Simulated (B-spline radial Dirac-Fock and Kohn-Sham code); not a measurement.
Calculated with a radial atomic solver, using multi-electron Dirac-Fock with separately optimised hole states, Breit and Lamb-shift corrections added in first order. Free neutral atoms.

Question: Order these X-ray lines by photon energy, lowest first.
A. Hg Lβ15
B. Md Lℓ
C. Ni Kβ1
D. Au Lβ1
E. Pt Lβ1
F. Ru Kα2

Answer: C (8262.9 eV), E (11070.2 eV), D (11441.6 eV), A (11902.2 eV), B (13909.0 eV), F (19148.8 eV).
